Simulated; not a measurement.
Q: The dubnium ion Db8+ is in [Rn] 5f11. Method: scalar-relativistic Kohn-Sham, BLYP, spin-polarised, spherical densities, finite nucleus; Fermi nuclear charge, rms radius of each element as measured or else 0.836 A^(1/3) + 0.57 fm; computed with a radial shooting solver on a logarithmic mesh with Libxc functionals. Open shells are filled with parallel spins first. One electron is removed from 5f, 6s, 6p, 5d in turn, with full relaxation. Which removal costs least, and what does each cost?

A: 6p 150.23 eV; 5f 151.39 eV; 6s 204.82 eV; 5d 314.32 eV. The 6p electron leaves first.

Time and hardware: 5 timed runs behind this took 0.32 to 0.33 s of wall time each (median 0.32 s), on one thread (processor not recorded).
